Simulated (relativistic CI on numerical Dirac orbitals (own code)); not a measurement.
Sensitivity of the levels of Ts⁵¹⁺ to α and to the nuclear radius

These numbers are calculated, not measured: Dirac-Coulomb-Breit CI, KLI orbitals optimised for each configuration, derivatives by finite differences, unscaled Slater integrals, QED left out (own radial code, finite nucleus).

Configuration list (outside the closed core [Kr] 4d10 4f14): 5s2 5p4, 5s2 5p3 5d, 5s 5p5, 5s2 5p2 5d2, 5p6, 5s2 5p3 5f, 5s 5p4 5d, 5s2 5p2 5f2. Levels of other configurations are missing.

With x = (α/α₀)² − 1 an excitation energy changes as ω = ω₀ + qx; K = 2q/ω₀ is the relative enhancement. Terms are leading LS components, so labels can repeat. The field-shift factor is F = δν/δ⟨r²⟩ for the transition from the lowest level.

Lowest level 5s2 5p4 3P_2.

```csv
Level,ω₀ (cm⁻¹),q (cm⁻¹),F (GHz/fm²)
5s2 5p4 1S_0,70356,1453,29.5
5s2 5p3 5d 3D°_2,1509219,96440,583
5s2 5p3 5d 3P°_0,1530775,96490,593
5s2 5p3 5d 3D°_1,1542245,103400,526
5s2 5p3 5d 3F°_3,1542627,98850,601
5s2 5p3 5d 3F°_4,1975869,564700,857
5s2 5p3 5d 3D°_2,2021424,581600,710
5s2 5p3 5d 3D°_3,2107123,575600,821
5s2 5p3 5d 3D°_1,2134682,577700,806
5s2 5p4 3P_1,2898038,5.539e+06,-15900
5s2 5p4 1D_2,2927185,5.514e+06,-15900
5s2 5p2 5d2 3F_2,3026857,222000,987
5s2 5p2 5d2 3P_0,3095778,225900,990
```

At this charge energies of transitions that change n are usually good to better than 1 %, and those within a shell (Δn = 0) to a few per cent.

Q: Which transition from the lowest level has the largest |K|?

A: 5s2 5p4 3P_1 at 2898038 cm⁻¹, K = 3.82.
